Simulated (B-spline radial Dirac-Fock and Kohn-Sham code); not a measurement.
## The M5-N67N67 Auger spectrum of Rf⁴⁺

System: Rf⁴⁺, configuration [Rn] 5f14 (predicted ground configuration).

The computed values come from a radial B-spline solver: ΔSCF Dirac-Fock with Breit, self-energy and vacuum polarisation, finite nucleus, configuration average. The two-hole levels come from diagonalising the Coulomb interaction among the jj configurations; intensities are independent-particle Coulomb rates. Kinetic energies are from the vacuum level. Correlation energy is missing from these numbers.

| kinetic energy (eV) | J | leading jj holes (weight) | leading LS term (weight) | intensity (%) |
| --- | --- | --- | --- | --- |
| 3475.1 | 0 | N6N6 (0.97) | ¹S0 (0.60) | 0.2 |
| 3489.6 | 2 | N6N6 (0.97) | ¹D2 (0.45) | 1.0 |
| 3495.6 | 4 | N6N6 (1.00) | ³H4 (0.69) | 0.7 |
| 3506.7 | 1 | N6N7 (1.00) | ³P1 (1.00) | 0.3 |
| 3508.8 | 6 | N6N7 (0.98) | ¹I6 (0.93) | 41.8 |
| 3510.6 | 2 | N6N7 (0.96) | ³P2 (0.57) | 1.6 |
| 3516.8 | 3 | N6N7 (1.00) | ³F3 (1.00) | 2.8 |
| 3517.2 | 4 | N6N7 (1.00) | ¹G4 (0.37) | 6.6 |
| 3519.5 | 5 | N6N7 (1.00) | ³H5 (1.00) | 9.3 |
| 3521.9 | 0 | N7N7 (0.97) | ³P0 (0.60) | 0.5 |
| 3532.9 | 2 | N7N7 (0.98) | ¹D2 (0.53) | 3.4 |
| 3539.6 | 4 | N7N7 (1.00) | ³F4 (0.60) | 9.2 |
| 3541.3 | 6 | N7N7 (0.98) | ³H6 (0.93) | 22.6 |

The strongest line, by its leading LS label ¹I6, lies at 3508.8 eV. The mean weight of the leading component is 0.99 in jj and 0.71 in LS coupling, so jj labels describe these levels better.
